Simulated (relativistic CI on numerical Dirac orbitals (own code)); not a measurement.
**Lv LXXVI: computed level list**

Computed by Dirac-Coulomb-Breit CI, separate exchange-only KLI orbitals for each configuration, model QED (radiative potential, 1s self-energy scaled to tabulated hydrogen-like ionisation energies up to Z = 110 and extrapolated), unscaled Slater integrals (own radial code, finite nucleus).

CI space (outside the closed core [Ar] 3d10): 4s2.4p6.4d5, 4s2.4p6.4d4.4f, 4s2.4p5.4d6, 4s.4p6.4d5.4f, 4p6.4d7, 4p5.4d8, 4s2.4p6.4d3.5s2, 4s2.4p6.4d2.4f.5s2, 4s.4p6.4d3.4f.5s2. Double excitations out of closed p, d and f shells are left out; levels of such configurations are missing from the list, as are those of other unlisted configurations, and high levels can miss mixing partners.

The lowest level is 4s2.4p6.4d5 2D_5/2, with 29 % of that term; Hund's rules for 4s2.4p6.4d5 give 6S with J = 5/2, of which the calculation keeps J, while another term leads.

```tsv
No.	Configuration	Term	J	E (10³ cm⁻¹)	%	Next component (%)
1	4s2.4p6.4d5	2D	5/2	0.0	29	21 2F
2	4s2.4p6.4d5	6S	5/2	1419.5	27	26 4P
3	4s2.4p6.4d5	4G	7/2	1487.6	28	26 2F
4	4s2.4p6.4d5	2H	11/2	1497.7	48	26 4G
5	4s2.4p6.4d5	4D	3/2	1501.1	36	24 4P
6	4s2.4p6.4d5	2G	9/2	1534.2	39	23 4F
7	4s2.4p6.4d5	2D	5/2	1561.7	44	23 2F
8	4s2.4p6.4d5	2F	7/2	1584.7	39	39 2G
9	4s2.4p6.4d5	2S	1/2	1597.7	38	29 4P
10	4s2.4p6.4d5	2D	3/2	1709.4	69	14 4F
11	4s2.4p6.4d5	6S	5/2	2898.1	41	26 4G
12	4s2.4p6.4d5	4D	7/2	2957.2	52	43 4G
13	4s2.4p6.4d5	4G	11/2	2960.7	52	48 2I
14	4s2.4p6.4d5	4G	9/2	2972.5	66	34 2G
15	4s2.4p6.4d5	2I	13/2	2994.7	100	
16	4s2.4p6.4d5	4D	1/2	3004.1	80	20 2S
17	4s2.4p6.4d5	4P	3/2	3014.1	54	36 4F
18	4s2.4p6.4d5	2F	5/2	3018.6	42	34 4D
19	4s2.4p6.4d5	2H	9/2	3053.3	53	47 4F
20	4s2.4p6.4d5	2G	7/2	3068.4	61	36 2F
21	4d4(3P).4f	4G°	5/2	3072.6	29	25 2F°
22	4s2.4p6.4d5	4F	5/2	3079.1	66	27 2D
23	4s2.4p6.4d5	2D	3/2	3079.2	80	19 4D
24	4s2.4p6.4d5	4P	1/2	3121.0	52	46 2P
25	4s2.4p6.4d5	2G	7/2	3123.2	50	30 2F
26	4s2.4p6.4d5	2G	9/2	3177.5	82	9 4F
27	4s2.4p6.4d5	2P	3/2	3268.1	74	23 2D
28	4s2.4p6.4d5	2D	5/2	3300.0	84	9 2F
29	4d4(1S).4f	2F°	7/2	3651.8	19	17 4F°
30	4p5.4d6(3F)	4G°	11/2	4163.1	44	24 6F°
```

Energies count from the lowest computed level; ° marks odd parity. Percentages are summed over parent terms; the parents shown are those of the largest component, closed shells are left out there.

The mean weight of the leading LS term, summed over parents, in these 30 levels is 53 %, and that of the leading jj configuration (from the same eigenvectors) 99 %, so jj coupling describes them better and the LS labels are nominal.

At this charge energies of transitions that change n are usually good to better than 1 %, and those within a shell (Δn = 0) to a few per cent.

LS names give the leading component of a level, which can be under half, so a name can repeat, a term be missing and a line seem to break the LS rules.

The run behind this took 1 s on one thread of Arm Neoverse V2. The host was shared with other jobs.
